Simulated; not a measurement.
All-electron atom: the copernicium ion Cn27+ in [Xe] 4f14 5d(3/2: 4, 5/2: 5) 5f(5/2: 6, 7/2: 0) 6s2 (not the ground configuration).

Calculated with a radial shooting solver on a logarithmic mesh with Libxc functionals: Dirac Kohn-Sham, BLYP, spin-unpolarised, spherical densities, finite nucleus; Fermi nuclear charge, rms radius 6.07 fm (estimated from 0.836 A^(1/3) + 0.57 fm).

Energy parts (hartree):
| part | energy |
|---|---|
| total | -47062.5184 |
| kinetic | 67288.9324 |
| electron-nucleus | -128148.5287 |
| Hartree | 14471.3146 |
| exchange-correlation | -674.2366 |

Orbitals (lengths in bohr, moments of r in powers of bohr; <r^-3> diverges for s and p1/2):
1s1/2: occ. 2; eigenvalue (hartree) -7058.669; <r^4> 6.254e-08; <r^2> 0.0001410; small-component weight 2.06e-01
2s1/2: occ. 2; eigenvalue (hartree) -1455.028; <r^4> 7.490e-06; <r^2> 0.002001; small-component weight 5.08e-02
2p1/2: occ. 2; eigenvalue (hartree) -1419.800; <r^4> 3.884e-06; <r^2> 0.001285; small-component weight 5.16e-02
2p3/2: occ. 4; eigenvalue (hartree) -1021.322; <r^-3> 74130; <r^4> 0.00001172; <r^2> 0.002433; small-component weight 3.89e-02
3s1/2: occ. 2; eigenvalue (hartree) -408.8828; <r^4> 0.0002699; <r^2> 0.01323; small-component weight 1.79e-02
3p1/2: occ. 2; eigenvalue (hartree) -391.2665; <r^4> 0.0002168; <r^2> 0.01152; small-component weight 1.80e-02
3p3/2: occ. 4; eigenvalue (hartree) -294.9116; <r^-3> 20170; <r^4> 0.0004794; <r^2> 0.01748; small-component weight 1.42e-02
3d3/2: occ. 4; eigenvalue (hartree) -266.8974; <r^-3> 3655; <r^4> 0.0002881; <r^2> 0.01279; small-component weight 1.41e-02
3d5/2: occ. 6; eigenvalue (hartree) -250.4233; <r^-3> 2431; <r^4> 0.0003520; <r^2> 0.01430; small-component weight 1.33e-02
4s1/2: occ. 2; eigenvalue (hartree) -134.9446; <r^4> 0.005034; <r^2> 0.05932; small-component weight 6.99e-03
4p1/2: occ. 2; eigenvalue (hartree) -126.2604; <r^4> 0.004825; <r^2> 0.05741; small-component weight 6.93e-03
4p3/2: occ. 4; eigenvalue (hartree) -98.66510; <r^-3> 5957; <r^4> 0.009495; <r^2> 0.08115; small-component weight 5.48e-03
4d3/2: occ. 4; eigenvalue (hartree) -85.06229; <r^-3> 1058; <r^4> 0.008939; <r^2> 0.07683; small-component weight 5.25e-03
4d5/2: occ. 6; eigenvalue (hartree) -80.58541; <r^-3> 678.6; <r^4> 0.01050; <r^2> 0.08351; small-component weight 4.96e-03
4f5/2: occ. 6; eigenvalue (hartree) -62.79054; <r^-3> 185.5; <r^4> 0.008440; <r^2> 0.07104; small-component weight 4.61e-03
4f7/2: occ. 8; eigenvalue (hartree) -61.46480; <r^-3> 168.0; <r^4> 0.009088; <r^2> 0.07393; small-component weight 4.49e-03
5s1/2: occ. 2; eigenvalue (hartree) -53.03685; <r^4> 0.06816; <r^2> 0.2227; small-component weight 2.74e-03
5p1/2: occ. 2; eigenvalue (hartree) -49.09238; <r^4> 0.07299; <r^2> 0.2291; small-component weight 2.65e-03
5p3/2: occ. 4; eigenvalue (hartree) -40.72777; <r^-3> 1838; <r^4> 0.1331; <r^2> 0.3109; small-component weight 2.11e-03
5d3/2: occ. 4; eigenvalue (hartree) -34.82438; <r^-3> 306.8; <r^4> 0.1598; <r^2> 0.3366; small-component weight 1.91e-03
5d5/2: occ. 5; eigenvalue (hartree) -33.54623; <r^-3> 196.0; <r^4> 0.1831; <r^2> 0.3609; small-component weight 1.81e-03
5f5/2: occ. 6; eigenvalue (hartree) -26.33713; <r^-3> 46.44; <r^4> 0.2505; <r^2> 0.4131; small-component weight 1.51e-03
5f7/2: occ. 0; eigenvalue (hartree) -26.00994; <r^-3> 42.05; <r^4> 0.2647; <r^2> 0.4251; small-component weight 1.47e-03
6s1/2: occ. 2; eigenvalue (hartree) -26.62692; <r^4> 0.6802; <r^2> 0.7149; small-component weight 1.16e-03

The highest occupied level is 5f5/2 at -716.67 eV. The electron density at the nucleus is 3.501e+07 e/bohr^3. Summed over all electrons, <r^2> = 11.86 bohr^2, which gives a Langevin (diamagnetic) susceptibility term of -9.4 x 10^-6 cm^3/mol. The density falls to 0.001 e/bohr^3 at r = 1.63 bohr.

Cost: the run behind this took 0.23 s (wall time) on one thread (processor not recorded).
